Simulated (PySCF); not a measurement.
Isomers of C7H12O2Si, mass 156.061 u with the commonest isotopes. Computed with PBE0/pcSseg-1 in PySCF (dipole) on a GFN2-xTB geometry, gas phase. One conformer each, none proved a minimum here; rigid rotors.

Task: Order these by rotational constant C, smallest first.
A. `[CH3:1][CH2:2][CH2:3][C@@H:4]([SiH3:5])[C:6](=[C:7]=[O:8])[CH:9]=[O:10]` with C1–C2–C3–C4 180°, C2–C3–C4–Si5 173°, C3–C4–C6–C7 -27°, C4–C6–C9–O10 0°
B. `[CH3:1][Si:2]([CH3:3])([CH3:4])[O:5][c:6]1[cH:7][cH:8][o:9][cH:10]1` with Si2–O5–C6–C7 0°
C. `[CH3:1][Si:2]([CH3:3])([CH3:4])[O:5][c:6]1[cH:7][cH:8][cH:9][o:10]1` with Si2–O5–C6–C7 180°

Result: B (600.5 MHz), A (642.5 MHz), C (658.3 MHz).

Task: Order these by dipole moment, largest first.
A. `[CH3:1][CH2:2][CH2:3][C@@H:4]([SiH3:5])[C:6](=[C:7]=[O:8])[CH:9]=[O:10]` with C1–C2–C3–C4 180°, C2–C3–C4–Si5 173°, C3–C4–C6–C7 -27°, C4–C6–C9–O10 0°
B. `[CH3:1][Si:2]([CH3:3])([CH3:4])[O:5][c:6]1[cH:7][cH:8][cH:9][o:10]1` with Si2–O5–C6–C7 180°
C. `[CH3:1][Si:2]([CH3:3])([CH3:4])[O:5][c:6]1[cH:7][cH:8][o:9][cH:10]1` with Si2–O5–C6–C7 0°

Result: A (2.05 D), C (1.77 D), B (1.02 D).

Task: Order these by rotational constant B, smallest first.
A. `[CH3:1][Si:2]([CH3:3])([CH3:4])[O:5][c:6]1[cH:7][cH:8][o:9][cH:10]1` with Si2–O5–C6–C7 0°
B. `[CH3:1][CH2:2][CH2:3][C@@H:4]([SiH3:5])[C:6](=[C:7]=[O:8])[CH:9]=[O:10]` with C1–C2–C3–C4 180°, C2–C3–C4–Si5 173°, C3–C4–C6–C7 -27°, C4–C6–C9–O10 0°
C. `[CH3:1][Si:2]([CH3:3])([CH3:4])[O:5][c:6]1[cH:7][cH:8][cH:9][o:10]1` with Si2–O5–C6–C7 180° (2-(trimethylsilyloxy)furan)

Result: A (643.3 MHz), C (709.8 MHz), B (782.1 MHz).

```json
{"SMILES": "CCC[C@@H]([SiH3])C(=C=O)C=O", "point group": "C1", "Ia (u·Å²)": "418.79", "Ib (u·Å²)": "646.16", "Ic (u·Å²)": "786.57", "κ": "-0.51", "μa (D)": "1.87", "μb (D)": "0.20", "μc (D)": "0.81"}
{"SMILES": "C[Si](C)(C)Oc1ccco1", "point group": "Cs", "Ia (u·Å²)": "220.93", "Ib (u·Å²)": "711.99", "Ic (u·Å²)": "767.75", "κ": "-0.94", "μa (D)": "0.66", "μb (D)": "0.78", "μc (D)": "0.00"}
{"SMILES": "C[Si](C)(C)Oc1ccoc1", "point group": "Cs", "Ia (u·Å²)": "220.58", "Ib (u·Å²)": "785.60", "Ic (u·Å²)": "841.54", "κ": "-0.95", "μa (D)": "1.22", "μb (D)": "1.28", "μc (D)": "0.00"}
```

Time and hardware: 3 timed runs behind this (PBE0/pcSseg-1 NMR shielding; inputs of 22 atoms) needed 51 to 78 s of wall time each, on one thread of Intel Xeon Platinum 8259CL (where recorded). Some hosts were shared with other jobs, which can slow a run.
